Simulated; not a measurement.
Consider the formal exchange of groups at a C–Ge bond: `F[SiH2][CH2][GeH3]` + `[CH3][AlH2]` → `[CH3][AlH][CH2][SiH2]F` + GeH₄.

Program: an electronic-structure code. Geometries: PBE0-D4/def2-TZVP. ΔE: electronic, gas phase. CCSD(T)/CBS adds triple-zeta CCSD(T) − MP2 to the extrapolated MP2 energy (def2 sets, frozen cores). This one scheme is used for every species. DFT in def2-TZVPP. B3LYP here is the variant with VWN-RPA as its local correlation; programs differ in this. For Ge outer-core shells are correlated without core-valence functions, which leaves a few kJ/mol of doubt a bond. Scalar relativity is left out up to krypton. One conformer a species, not always the lowest.

```csv
level,ΔE (kJ/mol)
B3LYP-D4,-30.5
HF/def2-QZVPP,-24.6
MP2/def2-QZVPP,-25.6
SCS-MP2/def2-QZVPP,-24.2
```

(1) What does CCSD(T)/CBS give? (Estimate.)

Largest T1 diagnostic among the species: 0.012.

Results:

(1) Computed: -26.2 kJ/mol. The listed levels differ from it by -4.3, 1.6, 0.6, 2.0 kJ/mol.

CCSD(T)/CBS has its own doubt, a few kJ/mol and more with outer-core shells, so smaller differences from it don't rank the levels.

Wall-clock times of runs on species here (5 to 13 atoms): PBE0-D4/def2-TZVPP single point (4 runs), 0.7 to 4.2 s each on 2 to 4 threads; CCSD(T)/def2-QZVPP single point (2 runs), 33 s to 6.2 min each on 2 threads. The processor was Arm Neoverse V1 (where recorded). Some hosts were shared, so the times are rough. The program was a development build.
